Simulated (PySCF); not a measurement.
C5H11O2PS.
Cartesian coordinates in Å at the PBE0-D3(BJ)/def2-SVP level; atoms count from 1:
```xyz
20
C5H11O2PS angstrom
O      1.586   -0.046   -0.998
P      0.508    0.008    0.056
C      1.233   -0.633    1.615
O      2.077   -1.679    1.246
C     -0.180    1.671    0.313
C     -0.864    2.142   -0.969
S     -2.342    1.180   -1.407
C     -1.592   -0.460   -1.638
C     -0.942   -1.007   -0.372
H      1.761    0.206    2.116
H      0.461   -1.000    2.310
H      2.476   -1.405    0.399
H     -0.885    1.668    1.160
H      0.667    2.333    0.561
H     -0.147    2.118   -1.805
H     -1.218    3.178   -0.865
H     -2.418   -1.107   -1.969
H     -0.853   -0.418   -2.454
H     -0.562   -2.030   -0.529
H     -1.658   -1.024    0.465
```

Level of theory: PySCF 2.14.0, density-fitted response routines, TDDFT CAM-B3LYP/def2-SVPD, vertical, gas phase, core orbitals frozen in the response.

Ground-to-excited transition dipoles (e·a0, same axes as the geometry; the sign carries no meaning), for the states with f of 0.002 or more among the lowest 8:

| state | E (eV) | μx | μy | μz |
| --- | --- | --- | --- | --- |
| S2 | 6.228 | -0.036 | -0.093 | 0.440 |
| S3 | 6.827 | -0.175 | 0.058 | -0.166 |
| S4 | 6.923 | -0.332 | 0.101 | 0.103 |
| S5 | 7.063 | -0.027 | -0.139 | -0.040 |
| S6 | 7.323 | -0.123 | -0.325 | -0.055 |
| S7 | 7.333 | 0.149 | 0.056 | 0.091 |
| S8 | 7.483 | 0.040 | -0.106 | -0.010 |

Q: Work out the oscillator strengths.

A: f = (2/3) ΔE |μ|² with ΔE in hartree (27.2114 eV).

| state | \|μ\|² (au) | \|μ\| (D) | f |
| --- | --- | --- | --- |
| S2 | 0.204 | 1.15 | 0.031 |
| S3 | 0.062 | 0.63 | 0.010 |
| S4 | 0.131 | 0.92 | 0.022 |
| S5 | 0.022 | 0.37 | 0.004 |
| S6 | 0.124 | 0.90 | 0.022 |
| S7 | 0.034 | 0.47 | 0.006 |
| S8 | 0.013 | 0.29 | 0.002 |

Q: What angle do the transition dipoles of S2 and S4 make?

A: |cos θ| = |μa·μb| / (|μa| |μb|) = 0.29, so θ ≈ 73° (taken between 0 and 90°, since the signs are arbitrary).

The vertical ionisation energy (ΔSCF) is 8.93 eV, 1.45 eV above S8.

One conformer stands for the species.

Timing: the TDDFT CAM-B3LYP/def2-SVPD run behind this (20 atoms in its input) took 13 min of wall time on one thread (processor not recorded).
